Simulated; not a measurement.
MnCl tetrapyrazinoporphyrazine (C24H8ClMnN16), relaxed as a quintet with UKS PBE-D4/def2-SVP, starting from the force-field geometry. Force threshold 0.03 eV/Å.

Single mean-field runs in def2-SVP are fitted with def2-universal-jkfit.

Start:

Cartesian coordinates in Å:
```
C -1.975 1.685 -6.173
C -0.591 1.585 -6.505
N 0.310 1.261 -5.485
C -0.134 1.025 -4.182
C -1.498 1.102 -3.865
N -2.420 1.447 -4.878
C -1.673 0.812 -2.505
N -2.884 0.799 -1.808
C -3.047 0.497 -0.459
N -1.997 0.203 0.478
C -2.619 -0.033 1.725
N -1.927 -0.367 2.895
C -0.537 -0.541 3.026
N 0.413 -0.446 1.985
C 1.695 -0.696 2.551
N 2.883 -0.691 1.835
C 3.081 -0.401 0.457
N 2.043 -0.082 -0.439
C 2.616 0.126 -1.712
N 1.930 0.496 -2.862
C 0.545 0.679 -2.999
N -0.397 0.565 -1.967
C 4.020 -0.060 -1.547
N 5.043 0.051 -2.505
C 6.371 -0.194 -2.091
C 6.649 -0.546 -0.751
N 5.588 -0.611 0.172
C 4.279 -0.370 -0.241
C 1.523 -0.977 3.902
N 2.429 -1.305 4.895
C 1.974 -1.560 6.218
C 0.631 -1.471 6.510
N -0.290 -1.133 5.513
C 0.161 -0.898 4.215
C -3.996 0.161 1.584
N -5.058 0.083 2.524
C -6.370 0.308 2.127
C -6.614 0.669 0.781
N -5.587 0.748 -0.139
C -4.280 0.499 0.257
H -2.678 1.938 -6.953
H -0.270 1.788 -7.492
H 7.178 -0.115 -2.797
H 7.660 -0.721 -0.439
H 2.686 -1.820 6.991
H 0.275 -1.651 7.496
H -7.160 0.256 2.845
H -7.644 0.834 0.470
Mn -0.029 -0.365 -0.091
Cl -0.311 -2.566 -0.570
```

| step | energy (eV) | largest force component (eV/Å) | SCF passes |
| --- | --- | --- | --- |
| 1 | -92590.9836 | 5.725 | 62 |
| 2 | -92595.4697 | 2.302 | 33 |
| 3 | -92596.0242 | 1.062 | 30 |
| 4 | -92596.1275 | 0.425 | 26 |
| 5 | -92596.1489 | 0.034 | 26 |
| 6 | -92596.1491 | 0.013 | 20 |

Force components are those of the run's own axes.

End:

```xyz
50

C    -1.932    1.636   -5.932
C    -0.546    1.544   -6.238
N     0.388    1.225   -5.332
C    -0.118    0.995   -4.114
C    -1.495    1.086   -3.810
N    -2.432    1.412   -4.709
C    -1.636    0.766   -2.388
N    -2.796    0.756   -1.757
C    -2.917    0.480   -0.470
N    -1.917    0.158    0.431
C    -2.477   -0.054    1.680
N    -1.864   -0.378    2.804
C    -0.556   -0.545    2.891
N     0.388   -0.434    1.883
C     1.645   -0.690    2.405
N     2.805   -0.685    1.773
C     2.926   -0.410    0.487
N     1.924   -0.095   -0.417
C     2.486    0.126   -1.663
N     1.872    0.448   -2.787
C     0.565    0.621   -2.873
N    -0.380    0.499   -1.869
C     3.936   -0.052   -1.560
N     4.880    0.066   -2.502
C     6.115   -0.175   -2.042
C     6.393   -0.512   -0.688
N     5.444   -0.621    0.252
C     4.211   -0.387   -0.215
C     1.507   -0.979    3.834
N     2.447   -1.275    4.741
C     1.949   -1.485    5.967
C     0.563   -1.393    6.272
N    -0.373   -1.088    5.362
C     0.130   -0.888    4.138
C    -3.925    0.147    1.581
N    -4.866    0.056    2.529
C    -6.100    0.307    2.071
C    -6.377    0.644    0.717
N    -5.430    0.741   -0.225
C    -4.200    0.481    0.236
H    -2.649    1.908   -6.726
H    -0.200    1.745   -7.267
H     6.945   -0.099   -2.767
H     7.435   -0.695   -0.374
H     2.668   -1.738    6.765
H     0.218   -1.575    7.305
H    -6.928    0.247    2.799
H    -7.418    0.842    0.406
Mn   -0.028   -0.240   -0.054
Cl   -0.283   -2.442   -0.549
```

By distances, no bond broke or formed. The bond that changes most is N10–Mn49, from 2.13 to 1.99 Å (atoms count from 1).

No frequencies were taken in this run, so the end may be a saddle point.

It took 45 s on 2 threads of AMD EPYC 7R13 on a shared host and a share (18 GiB) of an NVIDIA H100 80GB HBM3, peak host memory 1.2 GiB.
